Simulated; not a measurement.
Np+, configuration [Rn] 5f4 6d1 7s1. All-electron calculation, scalar-relativistic Kohn-Sham, r2SCAN, spin-polarised, spherical densities, finite nucleus; open shells are filled with parallel spins first (spin-orbit coupling, left out, can overturn this in heavy ions); meta-GGA in the generalised Kohn-Sham scheme; Fermi nuclear charge, rms radius 5.7436 fm. Program: a radial shooting solver on a logarithmic mesh with Libxc functionals.

Unscreened Slater integrals over Kohn-Sham orbitals (eV). They are taken over the spin-up orbitals.

integral     value
F0(6d,6d)   8.5997
F2(6d,6d)   4.4877
F4(6d,6d)   2.9592
F0(6d,7s)   7.3786
G2(6d,7s)   2.8651
F0(6d,5f)   10.638
F2(6d,5f)   3.5605
F4(6d,5f)   1.9232
G1(6d,5f)   2.2919
G3(6d,5f)   1.6530
G5(6d,5f)   1.2273
F0(6d,6p)   10.236
F2(6d,6p)   4.6481
G1(6d,6p)   4.9104
G3(6d,6p)   3.0626
F0(7s,7s)   6.7172
F0(7s,5f)   8.3915
G3(7s,5f)  0.60517
F0(7s,6p)   8.1664
G1(7s,6p)  0.83648
F0(5f,5f)   18.016
F2(5f,5f)   8.8025
F4(5f,5f)   5.6872
F6(5f,5f)   4.1526
F0(5f,6p)   15.179
F2(5f,6p)   6.9476
G2(5f,6p)   4.9434
G4(5f,6p)   3.5863
F0(6p,6p)   13.800
F2(6p,6p)   7.5239

Derived for the open shells (J is the average intra-shell exchange parameter used in DFT+U). 5f: F4/F2 = 0.646, F6/F2 = 0.472, J = (286 F2 + 195 F4 + 250 F6)/6435 = 0.7249 eV. 6d: Racah B = F2/49 - 5 F4/441 = 0.05804 eV, C = 35 F4/441 = 0.2349 eV, C/B = 4.05, F4/F2 = 0.659, J = (F2 + F4)/14 = 0.5319 eV.

Timing: the calculation behind this took 0.28 s of wall time on one thread (processor not recorded).
